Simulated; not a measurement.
Au(NCMe)Me (C3H6AuN). Total charge 0; singlet. Geometry r2SCAN-D4/def2-SVP.

```xyz
11

Au    1.2413   -0.5312    0.4996
N    -0.5310    0.2172   -0.2405
C    -1.5312    0.6452   -0.6436
C    -2.7788    1.1787   -1.1476
H    -3.5459    0.3900   -1.1705
H    -2.6395    1.5683   -2.1673
H    -3.1296    1.9964   -0.4999
C     2.9757   -1.2597    1.2358
H     2.8354   -1.6589    2.2549
H     3.7457   -0.4708    1.2805
H     3.3579   -2.0752    0.5985
```

In the def2 sets Au takes a core potential; there is no spin–orbit coupling. B3LYP takes the VWN-RPA correlation.

Problem. Estimate the orbital energies around the gap (eV) with B97M-V/def2-TZVP, r2SCANh-D4/def2-TZVP, B3LYP-D4/def2-TZVP, PBE0-D4/def2-SVP, ωB97X-V/def2-TZVP.

Solution. 
```json
{"orbital": "HOMO−13", "B97M-V/def2-TZVP": "-14.66", "r2SCANh-D4/def2-TZVP": "-15.13", "B3LYP-D4/def2-TZVP": "-15.38", "PBE0-D4/def2-SVP": "-15.66", "ωB97X-V/def2-TZVP": "-18.51"}
{"orbital": "HOMO−12", "B97M-V/def2-TZVP": "-12.83", "r2SCANh-D4/def2-TZVP": "-13.37", "B3LYP-D4/def2-TZVP": "-13.77", "PBE0-D4/def2-SVP": "-14.14", "ωB97X-V/def2-TZVP": "-16.77"}
{"orbital": "HOMO−11", "B97M-V/def2-TZVP": "-12.70", "r2SCANh-D4/def2-TZVP": "-13.28", "B3LYP-D4/def2-TZVP": "-13.60", "PBE0-D4/def2-SVP": "-13.90", "ωB97X-V/def2-TZVP": "-16.65"}
{"orbital": "HOMO−10", "B97M-V/def2-TZVP": "-12.70", "r2SCANh-D4/def2-TZVP": "-13.27", "B3LYP-D4/def2-TZVP": "-13.60", "PBE0-D4/def2-SVP": "-13.90", "ωB97X-V/def2-TZVP": "-16.65"}
{"orbital": "HOMO−9", "B97M-V/def2-TZVP": "-9.88", "r2SCANh-D4/def2-TZVP": "-10.45", "B3LYP-D4/def2-TZVP": "-10.79", "PBE0-D4/def2-SVP": "-11.12", "ωB97X-V/def2-TZVP": "-13.70"}
{"orbital": "HOMO−8", "B97M-V/def2-TZVP": "-9.88", "r2SCANh-D4/def2-TZVP": "-10.45", "B3LYP-D4/def2-TZVP": "-10.79", "PBE0-D4/def2-SVP": "-11.12", "ωB97X-V/def2-TZVP": "-13.70"}
{"orbital": "HOMO−7", "B97M-V/def2-TZVP": "-9.05", "r2SCANh-D4/def2-TZVP": "-9.57", "B3LYP-D4/def2-TZVP": "-9.90", "PBE0-D4/def2-SVP": "-10.10", "ωB97X-V/def2-TZVP": "-12.61"}
{"orbital": "HOMO−6", "B97M-V/def2-TZVP": "-9.05", "r2SCANh-D4/def2-TZVP": "-9.57", "B3LYP-D4/def2-TZVP": "-9.90", "PBE0-D4/def2-SVP": "-10.10", "ωB97X-V/def2-TZVP": "-12.61"}
{"orbital": "HOMO−5", "B97M-V/def2-TZVP": "-7.48", "r2SCANh-D4/def2-TZVP": "-7.98", "B3LYP-D4/def2-TZVP": "-8.28", "PBE0-D4/def2-SVP": "-8.50", "ωB97X-V/def2-TZVP": "-10.83"}
{"orbital": "HOMO−4", "B97M-V/def2-TZVP": "-6.53", "r2SCANh-D4/def2-TZVP": "-7.08", "B3LYP-D4/def2-TZVP": "-7.47", "PBE0-D4/def2-SVP": "-7.71", "ωB97X-V/def2-TZVP": "-10.14"}
{"orbital": "HOMO−3", "B97M-V/def2-TZVP": "-6.53", "r2SCANh-D4/def2-TZVP": "-7.08", "B3LYP-D4/def2-TZVP": "-7.47", "PBE0-D4/def2-SVP": "-7.71", "ωB97X-V/def2-TZVP": "-10.14"}
{"orbital": "HOMO−2", "B97M-V/def2-TZVP": "-6.43", "r2SCANh-D4/def2-TZVP": "-6.92", "B3LYP-D4/def2-TZVP": "-7.33", "PBE0-D4/def2-SVP": "-7.55", "ωB97X-V/def2-TZVP": "-9.85"}
{"orbital": "HOMO−1", "B97M-V/def2-TZVP": "-6.43", "r2SCANh-D4/def2-TZVP": "-6.92", "B3LYP-D4/def2-TZVP": "-7.33", "PBE0-D4/def2-SVP": "-7.55", "ωB97X-V/def2-TZVP": "-9.85"}
{"orbital": "HOMO", "B97M-V/def2-TZVP": "-5.22", "r2SCANh-D4/def2-TZVP": "-5.83", "B3LYP-D4/def2-TZVP": "-6.08", "PBE0-D4/def2-SVP": "-6.19", "ωB97X-V/def2-TZVP": "-8.36"}
{"orbital": "LUMO", "B97M-V/def2-TZVP": "-1.19", "r2SCANh-D4/def2-TZVP": "-0.89", "B3LYP-D4/def2-TZVP": "-0.76", "PBE0-D4/def2-SVP": "-0.45", "ωB97X-V/def2-TZVP": "1.59"}
{"orbital": "LUMO+1", "B97M-V/def2-TZVP": "-1.19", "r2SCANh-D4/def2-TZVP": "-0.89", "B3LYP-D4/def2-TZVP": "-0.76", "PBE0-D4/def2-SVP": "-0.45", "ωB97X-V/def2-TZVP": "1.59"}
{"orbital": "LUMO+2", "B97M-V/def2-TZVP": "-0.42", "r2SCANh-D4/def2-TZVP": "0.42", "B3LYP-D4/def2-TZVP": "-0.17", "PBE0-D4/def2-SVP": "0.79", "ωB97X-V/def2-TZVP": "1.94"}
{"orbital": "LUMO+3", "B97M-V/def2-TZVP": "0.62", "r2SCANh-D4/def2-TZVP": "1.23", "B3LYP-D4/def2-TZVP": "0.98", "PBE0-D4/def2-SVP": "1.58", "ωB97X-V/def2-TZVP": "2.86"}
{"orbital": "LUMO+4", "B97M-V/def2-TZVP": "0.62", "r2SCANh-D4/def2-TZVP": "1.23", "B3LYP-D4/def2-TZVP": "0.98", "PBE0-D4/def2-SVP": "1.58", "ωB97X-V/def2-TZVP": "2.87"}
{"orbital": "LUMO+5", "B97M-V/def2-TZVP": "0.82", "r2SCANh-D4/def2-TZVP": "1.54", "B3LYP-D4/def2-TZVP": "1.23", "PBE0-D4/def2-SVP": "1.99", "ωB97X-V/def2-TZVP": "3.25"}
```

Wall times with 11 atoms in the input: PBE0-D4/def2-SVP single point, 1.4 s; B3LYP-D4/def2-TZVP single point, 2.7 s; r2SCANh-D4/def2-TZVP single point, 4.4 s; wB97X-V/def2-TZVP single point, 7.5 s; B97M-V/def2-TZVP single point, 8.5 s. They ran on 4 threads of Arm Neoverse V1. Launch command: `dft run in.yaml --threads 4 --pin off --events-out ev --progress --plain --max-ram 3916MiB`. The times give a sense of scale, and aren't a controlled comparison. The hosts were shared, so the times are rough. The program was a development build.
